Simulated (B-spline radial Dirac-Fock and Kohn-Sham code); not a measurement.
## Mt³²⁺: scattering cross sections and density moments

System: Mt³²⁺, configuration [Xe] 4f14 5d9 (predicted ground configuration).

The computed values come from a radial atomic solver: relativistic Hartree-Fock (Dirac-Fock) wave functions, averaged over the configuration.

```
Sum of ⟨r⟩                          : 19.97 bohr
Sum of ⟨r²⟩                         : 8.369 bohr²
Sum of ⟨1/r⟩                        : 1065.7 per bohr
Langevin diamagnetic susceptibility : -6.63 × 10⁻⁶ cm³/mol
Lamb shielding (α²/3)Σ⟨1/r⟩         : 18920 ppm
```

Coherent scattering is the Thomson cross section weighted by f₀², without anomalous dispersion; incoherent scattering is Klein-Nishina weighted by S. The Lamb formula is the non-relativistic shielding expression. Electron correlation is left out. A dash stands where the photon energy is too low for the impulse approximation behind that column.

```tsv
hν (keV)	coherent (b)	incoherent (b)	incoherent per electron (b)
1	3924	–	–
5	3491	–	–
8.0478	2960	4.730	0.0614
17.4793	1650	11.87	0.154
20	1437	13.44	0.175
50	442.7	23.74	0.308
100	151.5	27.97	0.363
200	47.29	27.07	0.352
```
